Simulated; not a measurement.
Values are calculated unless marked as measured or tabulated.
Question: Code: a radial shooting solver on a logarithmic mesh with Libxc functionals. Model: scalar-relativistic Kohn-Sham, LDA (Slater exchange, VWN5 correlation), spin-unpolarised, spherical densities, finite nucleus; Fermi nuclear charge, rms radius of each element as measured or else 0.836 A^(1/3) + 0.57 fm. Response by self-consistent Sternheimer equations with the Hartree and adiabatic LDA kernel, the relativistic mass of each level held fixed and spin-orbit coupling left out. For heavy and open-shell atoms this level of theory can miss by tens of per cent. Estimate the static dipole polarisabilities of Bh2+ ([Rn] 5f14 6d4 7s1) and Tl+ ([Hg]) and the C6 coefficients of the three pairs.

Answer: alpha = 19.78 and 19.33 bohr^3; C6 = 170.9 (Bh2+-Bh2+), 163.0 (Bh2+-Tl+), 155.7 (Tl+-Tl+) hartree bohr^6.

Cost: of two timed runs behind this, the shorter took 1.8 s of wall time and the longer 2.4 s, on one thread (processor not recorded).
